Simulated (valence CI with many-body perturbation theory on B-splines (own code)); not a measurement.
## E1 line list for Pa⁶⁰⁺

Computed by valence CI with perturbative core correlation (CI+MBPT): three valence electrons over a frozen Dirac-Fock core [Ar] 3d10, a basis of 11 s, 11 p, 9 d, 7 f, 5 g, 2 h, 1 i functions for each j, with the one-electron correlation potential Σ1, the two-electron term Σ2, the three-electron term Σ3, Breit, model QED; selected CI, second order for the rest (own B-spline code, finite nucleus).

The last digits are not significant, and no measured levels were compared; by estimate large intervals hold to a few tenths of a per cent, small ones and those within an open d or f shell to about a per cent.

Lines 51 to 100 of 274 in falling wavelength, among levels below 1196.4 eV, chosen from the strongest by gf and those to the six lowest levels. Wavelengths and rates use the calculated energies. Electric multipoles are in the length gauge, E1 and E2 with the static RPA response of the core. Weak lines are less certain than strong ones. Lines between different terms over intervals too small for the method are left out, as are lines whose strength nearly cancels. The highest levels of a list are the least certain.

Levels are named by their leading jj configuration (3d3/2^4 stands for four electrons in 3d with j = 3/2), which in mixed levels can hold well under half, so a name can repeat and another be missing. Letters in brackets count levels of one name in rising energy.

```tsv
λ vac (nm)	Upper	Lower	A (s⁻¹)	S (a.u.)
7.843	(4p1/2 4p3/2 4d5/2) J=7/2 [a]	(4s 4p3/2 4d5/2) J=9/2	7.68e+10	1.46e-01
7.816	(4p1/2 4p3/2 4d5/2) J=7/2 [b]	(4s 4p3/2 4d5/2) J=7/2 [a]	2.70e+10	5.09e-02
7.809	(4p1/2 4p3/2 4d5/2) J=5/2 [b]	(4s 4p3/2 4d5/2) J=7/2 [a]	4.40e+10	6.21e-02
7.806	(4p1/2 4p3/2^2) J=3/2	(4s 4p3/2^2) J=5/2	8.01e+10	7.52e-02
7.786	(4p1/2^2 4p3/2) J=3/2	(4s 4p1/2 4p3/2) J=5/2	1.10e+11	1.02e-01
7.724	(4p1/2 4p3/2^2) J=5/2	(4s 4p3/2^2) J=5/2	5.02e+10	6.84e-02
7.629	(4p1/2 4p3/2 4d5/2) J=9/2	(4s 4p3/2 4d5/2) J=9/2	4.89e+10	1.07e-01
7.601	(4p1/2 4p3/2 4d3/2) J=5/2 [b]	(4s 4p3/2 4d3/2) J=7/2	8.45e+10	1.10e-01
7.448	(4p1/2^2 4d3/2) J=3/2	(4s 4p1/2 4d3/2) J=3/2 [a]	3.11e+10	2.54e-02
7.446	(4p1/2 4p3/2 4d3/2) J=3/2 [b]	(4s 4p3/2 4d3/2) J=5/2 [a]	5.37e+10	4.38e-02
7.249	(4p1/2^2 4p3/2) J=3/2	(4s 4p1/2 4p3/2) J=3/2 [a]	2.84e+10	2.13e-02
6.674	(4s 4p1/2 4d3/2) J=3/2 [a]	(4s 4p1/2 4p3/2) J=3/2 [b]	3.22e+10	1.89e-02
6.299	(4s 4p1/2 4d3/2) J=5/2	(4s 4p1/2 4p3/2) J=3/2 [b]	6.81e+09	5.04e-03
6.246	(4p1/2 4p3/2 4d3/2) J=5/2 [a]	(4p1/2 4p3/2^2) J=5/2	4.66e+10	3.36e-02
6.154	(4s 4p1/2 4d3/2) J=3/2 [a]	(4s 4p1/2 4p3/2) J=5/2	1.07e+10	4.93e-03
5.940	(4p1/2^2 4d3/2) J=3/2	(4p1/2^2 4p3/2) J=3/2	6.59e+10	2.73e-02
5.833	(4s 4p1/2 4d3/2) J=5/2	(4s 4p1/2 4p3/2) J=5/2	4.42e+10	2.60e-02
5.813	(4s 4p1/2 4d3/2) J=3/2 [a]	(4s 4p1/2 4p3/2) J=3/2 [a]	1.17e+10	4.56e-03
5.786	(4s 4p1/2 4d3/2) J=1/2	(4s 4p1/2 4p3/2) J=3/2 [b]	4.35e+09	8.32e-04
5.706	(4s 4p1/2 4d3/2) J=3/2 [b]	(4s 4p1/2 4p3/2) J=3/2 [b]	1.16e+10	4.27e-03
5.527	(4s 4p1/2 4d3/2) J=5/2	(4s 4p1/2 4p3/2) J=3/2 [a]	1.66e+09	8.29e-04
5.524	(4s^2 4d3/2) J=3/2	(4s^2 4p3/2) J=3/2	2.20e+10	7.31e-03
5.321	(4s 4p1/2 4d3/2) J=3/2 [b]	(4s 4p1/2 4p3/2) J=5/2	1.29e+09	3.84e-04
5.128	(4s 4p1/2 4d3/2) J=1/2	(4s 4p1/2 4p3/2) J=3/2 [a]	1.35e+10	1.80e-03
5.065	(4s 4p1/2 4d3/2) J=3/2 [b]	(4s 4p1/2 4p3/2) J=3/2 [a]	3.01e+10	7.71e-03
5.052	(4s 4p1/2 4f7/2) J=5/2	(4s 4p1/2 4d5/2) J=3/2	3.82e+11	1.46e-01
5.044	(4s 4p1/2 4f7/2) J=7/2 [b]	(4s 4p1/2 4d5/2) J=5/2 [b]	3.01e+11	1.52e-01
5.006	(4s 4p1/2 4f7/2) J=5/2	(4s 4p1/2 4d5/2) J=5/2 [b]	6.71e+10	2.49e-02
4.982	(4s^2 4f7/2) J=7/2	(4s^2 4d5/2) J=5/2	3.85e+11	1.88e-01
4.966	(4p1/2^2 4f7/2) J=7/2	(4p1/2^2 4d5/2) J=5/2	2.96e+11	1.43e-01
4.962	(4s 4p1/2 4f7/2) J=7/2 [a]	(4s 4p1/2 4d5/2) J=5/2 [a]	3.53e+11	1.70e-01
4.948	(4s 4p1/2 4f7/2) J=9/2	(4s 4p1/2 4d5/2) J=7/2	2.92e+11	1.74e-01
4.885	(4s 4p1/2 4f7/2) J=7/2 [b]	(4s 4p1/2 4d5/2) J=7/2	5.35e+10	2.46e-02
4.808	(4s 4p1/2 4d5/2) J=5/2 [a]	(4s 4p1/2 4p3/2) J=3/2 [b]	8.94e+09	2.94e-03
4.744	(4s 4p3/2 4d5/2) J=3/2 [a]	(4s 4p3/2^2) J=3/2	2.51e+11	5.29e-02
4.668	(4s 4p3/2 4d5/2) J=3/2 [a]	(4s 4p3/2^2) J=1/2	7.90e+10	1.59e-02
4.556	(4p1/2 4p3/2 4d5/2) J=3/2 [a]	(4p1/2 4p3/2^2) J=3/2	3.65e+11	6.81e-02
4.555	(4p1/2 4p3/2 4d5/2) J=5/2 [a]	(4p1/2 4p3/2^2) J=5/2	3.39e+11	9.50e-02
4.532	(4s 4p1/2 4d5/2) J=5/2 [a]	(4s 4p1/2 4p3/2) J=5/2	2.57e+10	7.08e-03
4.518	(4s 4p1/2 4d5/2) J=3/2	(4s 4p1/2 4p3/2) J=1/2	5.48e+11	9.99e-02
4.515	(4s 4p1/2 4d5/2) J=5/2 [b]	(4s 4p1/2 4p3/2) J=3/2 [b]	5.14e+11	1.40e-01
4.478	(4s 4p1/2 4d5/2) J=3/2	(4s 4p1/2 4p3/2) J=3/2 [b]	1.69e+11	3.00e-02
4.450	(4p1/2^2 4d5/2) J=5/2	(4p1/2^2 4p3/2) J=3/2	5.80e+11	1.51e-01
4.437	(4p1/2 4p3/2 4d5/2) J=3/2 [b]	(4p1/2 4p3/2^2) J=1/2	6.23e+11	1.07e-01
4.433	(4s 4p3/2 4d5/2) J=5/2 [a]	(4s 4p3/2^2) J=5/2	5.75e+11	1.48e-01
4.431	(4p1/2 4p3/2 4d5/2) J=1/2	(4p1/2 4p3/2^2) J=1/2	8.53e+11	7.32e-02
4.413	(4s 4p3/2 4d5/2) J=1/2	(4s 4p3/2^2) J=1/2	9.28e+11	7.87e-02
4.398	(4s 4p3/2 4d5/2) J=3/2 [b]	(4s 4p3/2^2) J=3/2	1.22e+11	2.05e-02
4.392	(4s 4p1/2 4d5/2) J=7/2	(4s 4p1/2 4p3/2) J=5/2	6.15e+11	2.06e-01
4.375	(4s^2 4d5/2) J=5/2	(4s^2 4p3/2) J=3/2	8.02e+11	1.99e-01
```

The calculation behind this took 1.8 min (wall time) on one thread of Arm Neoverse V1. The host was shared with other jobs.
